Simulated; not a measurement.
## Redistribution: SiHBr3 + SiH(CH3)2Br → 2 SiH(CH3)Br2

Species: SiHBr3 `Br[SiH](Br)Br`, singlet; SiH(CH3)2Br, singlet; SiH(CH3)Br2, singlet. The partners trade Br for CH3; both sit on Si, so the bond types are kept.

Shapes, held fixed at every level: PBE0-D4/def2-TZVP. Programs: an electronic-structure code. The zero-point and thermal change to 298 K, harmonic and unscaled (PBE0-D4/def2-TZVP), is +0.3 kJ/mol.

```json
{"level": "HF/def2-SVP", "kind": "Hartree–Fock", "ΔH(298 K) (kJ/mol)": "-18.9", "less CCSD(T)/def2-TZVPP": "-3.4"}
{"level": "BHLYP-D4/def2-TZVPP", "kind": "global hybrid", "ΔH(298 K) (kJ/mol)": "-15.5", "less CCSD(T)/def2-TZVPP": "0.0"}
{"level": "PBE0-D4/def2-TZVPP", "kind": "global hybrid", "ΔH(298 K) (kJ/mol)": "-14.6", "less CCSD(T)/def2-TZVPP": "+0.9"}
{"level": "B2PLYP/def2-TZVPP", "kind": "double hybrid", "ΔH(298 K) (kJ/mol)": "-15.2", "less CCSD(T)/def2-TZVPP": "+0.3"}
{"level": "MP2/def2-SVP", "kind": "perturbation theory", "ΔH(298 K) (kJ/mol)": "-15.6", "less CCSD(T)/def2-TZVPP": "-0.1"}
{"level": "CCSD/def2-TZVPP", "kind": "coupled cluster or CI", "ΔH(298 K) (kJ/mol)": "-15.9", "less CCSD(T)/def2-TZVPP": "-0.4"}
{"level": "CCSD(T)/def2-TZVPP", "kind": "coupled cluster or CI", "ΔH(298 K) (kJ/mol)": "-15.5", "less CCSD(T)/def2-TZVPP": "0.0"}
```

The highest level, CCSD(T)/def2-TZVPP, gives ΔH(298 K) = -15.5 kJ/mol; the levels span -18.9 to -14.6. The column of differences is taken from that level and isn't an error. No measured value is set beside it here. Relativity is left out for Br unless named. Correlated rows may include outer-core shells of Br, which these sets cover unevenly.

Run times: 18 timed runs behind this (inputs of 5 to 11 atoms) took 2.5 s to 5.3 min of wall time each (median 7.8 s), on 4 threads of Intel Xeon Platinum 8488C or Intel Xeon at 2.6 GHz (where recorded). For example: PBE0-D4/def2-TZVPP single point (3 runs), 2.5 to 7 s each; PBE0-D4/def2-TZVP vibrational analysis (3 runs), 90 s to 4.1 min each. The times give a sense of scale, and aren't a controlled comparison. Some hosts were shared, so the times are rough. The program was a development build.
